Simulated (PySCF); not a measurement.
**Complexes of oxirane**

Gas-phase complexes of oxirane, each in one structure from a short search with a few starts, optimised by PBE0-D3(BJ)/def2-SVPD; other ways of binding may lie lower. Energies in kcal/mol, wB97M-D3(BJ)/def2-TZVPD, counterpoise-corrected (PySCF): interaction is complex less parts frozen as they stand in it, binding adds what it costs to deform them. Contacts are written partner···oxirane; electrostatic, Pauli and orbital are terms of the uncorrected same energy, whose rest is dispersion or correlation.

Frequency runs check only 5 of the 6 structures; these show no clear imaginary mode.

(1) Order these partners of oxirane by binding energy, strongest first: LiCl, water, LiF, hydrogen fluoride, fluorine, NaCl.

Results:

(1) LiCl (-22.6), LiF (-20.4), NaCl (-17.4), hydrogen fluoride (-9.7), water (-6.0), fluorine (-0.2).
```csv
partner,contact,distance (Å),binding,interaction,electrostatic,Pauli,orbital
LiCl,Li···O,1.89,-22.6,-23.2,-28.7,18.1,-10.7
LiF,Li···O,1.92,-20.4,-21.0,-27.6,17.9,-9.7
NaCl,Na···O,2.26,-17.4,-17.8,-24.9,15.7,-6.9
hydrogen fluoride,H···O,1.62,-9.7,-10.0,-17.0,18.3,-10.4
water,H···O,1.86,-6.0,-6.0,-10.4,9.9,-4.3
fluorine,F···O,3.19,-0.2,-0.2,-0.1,0.3,-0.1
```

Cost: 11 timed runs behind this (inputs of 9 to 10 atoms) needed 37 s to 11 min of wall time each (median 88 s), on one thread of various AMD EPYC, Arm Neoverse and Intel Xeon processors. The hosts were shared with other jobs, which can slow a run.
